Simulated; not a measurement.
`C=CN([SiH3])C(C)(C)C` + `[CH3][SnH]([NH2])[F]` → `[CH3][SnH]([F])[NH]C(C)(C)C` + `C=CN[SiH3]`  (substitution at a C–N bond)

Computed with an electronic-structure code on PBE0-D4/def2-TZVP structures; ΔE is electronic, products minus reactants. CBS: MP2 limit from def2 TZ/QZ plus the TZ coupled-cluster correction, frozen cores. This one scheme is used for every species. Functionals use def2-TZVPP. Elements past krypton have def2 core potentials. For Sn outer-core shells are correlated without core-valence functions, which leaves a few kJ/mol of doubt a bond. One conformer a species, not always the lowest.

`C=CN([SiH3])C(C)(C)C`:

Cartesian coordinates in Å:
```
C -0.865 2.227 -1.706
C -0.426 1.572 -0.632
N -0.467 0.202 -0.403
Si -1.773 -0.754 -1.043
C 0.541 -0.341 0.540
C 0.168 0.025 1.975
C 1.925 0.206 0.192
C 0.598 -1.859 0.404
H -0.828 3.308 -1.725
H -1.277 1.725 -2.573
H 0.003 2.152 0.182
H -2.815 0.180 -1.523
H -1.362 -1.638 -2.168
H -2.357 -1.627 0.011
H -0.804 -0.399 2.236
H 0.911 -0.360 2.678
H 0.113 1.107 2.109
H 2.174 -0.023 -0.846
H 2.677 -0.250 0.839
H 1.987 1.287 0.322
H 1.373 -2.255 1.063
H 0.846 -2.151 -0.620
H -0.343 -2.334 0.688
```

`[CH3][SnH]([NH2])[F]`:

```xyz
10

C     0.467    0.596    1.416
Sn   -0.233   -0.717   -0.095
N    -0.352    0.188   -1.875
F     1.200   -1.998   -0.281
H     1.335    1.138    1.038
H    -0.309    1.307    1.698
H     0.763    0.017    2.289
H    -1.599   -1.697    0.183
H    -0.113    1.166   -1.923
H    -1.159   -0.001   -2.449
```

`[CH3][SnH]([F])[NH]C(C)(C)C`:

Cartesian coordinates in Å:
```
C 0.971 3.057 0.944
Sn 1.656 1.114 0.443
F 3.177 1.384 -0.719
N 0.389 0.192 -0.830
C -0.539 -0.850 -0.391
C -1.267 -0.343 0.848
C 0.172 -2.166 -0.069
C -1.548 -1.078 -1.513
H 0.676 3.566 0.026
H 0.110 2.987 1.609
H 1.763 3.619 1.437
H 2.240 0.166 1.748
H 0.881 -0.089 -1.671
H -2.023 -1.058 1.178
H -0.576 -0.205 1.689
H -1.758 0.610 0.640
H 0.709 -2.533 -0.947
H 0.899 -2.030 0.737
H -0.536 -2.939 0.242
H -2.072 -0.149 -1.745
H -2.282 -1.839 -1.236
H -1.041 -1.417 -2.421
```

`C=CN[SiH3]`:

```xyz
11

C     1.352    1.611    0.511
C     0.768    0.567   -0.075
N    -0.309   -0.152    0.406
Si   -1.189   -1.353   -0.472
H     1.001    2.012    1.456
H     2.208    2.083    0.051
H     1.152    0.199   -1.024
H    -0.667    0.172    1.292
H    -1.968   -2.129    0.525
H    -2.130   -0.791   -1.480
H    -0.219   -2.219   -1.190
```

```json
{"level": "r2SCAN-D4", "ΔE (kcal/mol)": "-3.3", "difference from CCSD(T)/CBS": "0.0"}
{"level": "PBE0-D4", "ΔE (kcal/mol)": "-2.9", "difference from CCSD(T)/CBS": "0.4"}
{"level": "r2SCANh-D4", "ΔE (kcal/mol)": "-3.3", "difference from CCSD(T)/CBS": "0.0"}
{"level": "r2SCAN0-D4", "ΔE (kcal/mol)": "-3.1", "difference from CCSD(T)/CBS": "0.2"}
{"level": "BHLYP-D4", "ΔE (kcal/mol)": "-3.6", "difference from CCSD(T)/CBS": "-0.3"}
{"level": "CAM-B3LYP-D4", "ΔE (kcal/mol)": "-3.2", "difference from CCSD(T)/CBS": "0.1"}
{"level": "revPBE", "ΔE (kcal/mol)": "-5.8", "difference from CCSD(T)/CBS": "-2.5"}
{"level": "BHLYP", "ΔE (kcal/mol)": "-5.0", "difference from CCSD(T)/CBS": "-1.7"}
{"level": "CAM-B3LYP", "ΔE (kcal/mol)": "-4.4", "difference from CCSD(T)/CBS": "-1.1"}
{"level": "LC-ωPBE", "ΔE (kcal/mol)": "-3.3", "difference from CCSD(T)/CBS": "0.0"}
{"level": "HF/def2-SVP", "ΔE (kcal/mol)": "-7.9", "difference from CCSD(T)/CBS": "-4.6"}
{"level": "MP2/def2-TZVPP", "ΔE (kcal/mol)": "-2.3", "difference from CCSD(T)/CBS": "1.0"}
{"level": "SCS-MP2/def2-TZVPP", "ΔE (kcal/mol)": "-3.2", "difference from CCSD(T)/CBS": "0.1"}
{"level": "CCSD/def2-TZVPP", "ΔE (kcal/mol)": "-3.5", "difference from CCSD(T)/CBS": "-0.2"}
{"level": "HF/def2-QZVPP", "ΔE (kcal/mol)": "-6.7", "difference from CCSD(T)/CBS": "-3.4"}
{"level": "CCSD/CBS(def2)", "ΔE (kcal/mol)": "-3.9", "difference from CCSD(T)/CBS": "-0.6"}
{"level": "CCSD(T)/CBS", "ΔE (kcal/mol)": "-3.3", "difference from CCSD(T)/CBS": "0"}
```

Largest T1 diagnostic among the species: 0.013.

The D4 term adds +2.1 kcal/mol with B3LYP and +1.2 kcal/mol with PBE0; it sums over pairs of atoms, weighted by their polarisabilities, and B3LYP, whose exchange is more repulsive, gets the larger term. Leaving LDA and LC-ωPBE aside and taking each functional with its dispersion term where it has one, the values, not all of them listed here, spread over 2.1 kcal/mol, from B2PLYP to revPBE-D4. LDA lies +3.0 kcal/mol from PBE without D4. At CCSD(T), def2-SVP lies −1.2 kcal/mol from the extrapolated value and def2-TZVPP +0.5 kcal/mol.

B3LYP here is the variant with VWN-RPA as its local correlation; programs differ in this.

CCSD(T)/CBS has its own doubt, a few kJ/mol and more with outer-core shells, so smaller differences from it don't rank the levels.

Wall times of runs on species here (10 to 23 atoms): revPBE-D4/def2-TZVPP single point (4 runs), 1.6 to 4.6 s each on 2 to 6 threads, plus one NVIDIA H100 GPU for 2 of the runs; r2SCAN-D4/def2-TZVPP single point (4 runs), 3.6 to 8.5 s each on 2 to 6 threads, plus one NVIDIA H100 GPU for 2 of the runs; PBE-D4/def2-TZVPP single point (4 runs), 2 to 7.5 s each on 2 to 6 threads, plus one NVIDIA H100 GPU for 2 of the runs; r2SCANh-D4/def2-TZVPP single point (4 runs), 3.9 to 8.5 s each on 2 to 6 threads, plus one NVIDIA H100 GPU for 2 of the runs; PBE0-D4/def2-TZVP relaxation (4 runs), 6 to 39 s each on 2 to 6 threads, plus one NVIDIA H100 GPU for 3 of the runs; PBE0-D4/def2-TZVP vibrational analysis (2 runs), 86 s to 1.8 min each on 2 to 4 threads, plus one NVIDIA H100 GPU for one of the runs. They ran on AMD EPYC 7R13 or Arm Neoverse V1 (where recorded). Some hosts and some GPUs were shared, so the times are rough. The program was a development build.
